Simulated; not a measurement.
Initial-state core-level shifts of the actinium ion Ac+ when its valence configuration changes from [Rn] 7s2. Method: scalar-relativistic Kohn-Sham, PBEsol, spin-polarised, spherical densities, finite nucleus; open shells are filled with parallel spins first (spin-orbit coupling, left out, can overturn this in heavy ions); Fermi nuclear charge, rms radius 5.6697 fm; computed with a radial shooting solver on a logarithmic mesh with Libxc functionals. Shifts are changes of the shell-averaged eigenvalues in eV (positive: less bound); the change of the density at the nucleus, which sets a Mossbauer isomer shift, is in e/bohr^3, on a base of 5.302e+06.

| valence | 2p | 3p | 4s | 5d | density at nucleus |
|---|---|---|---|---|---|
| 7s1.5 7p0.5 | -0.634 | -0.636 | -0.637 | -0.628 | -67.9 |
| 6d1 7s1 | +1.448 | +1.438 | +1.427 | +1.417 | -152.5 |
| 5f2 | +6.797 | +7.172 | +7.137 | +6.843 | -363.8 |
| 7s1 7p1 | -1.196 | -1.201 | -1.202 | -1.186 | -138.4 |
| 5f1 7s1 | +4.530 | +4.766 | +4.737 | +4.510 | -208.5 |
| 5f0.5 7s0.5 7p1 | +1.311 | +1.443 | +1.423 | +1.291 | -246.1 |

Time and hardware: 7 timed runs behind this took 0.3 to 0.39 s of wall time each (median 0.32 s), on one thread (processor not recorded).
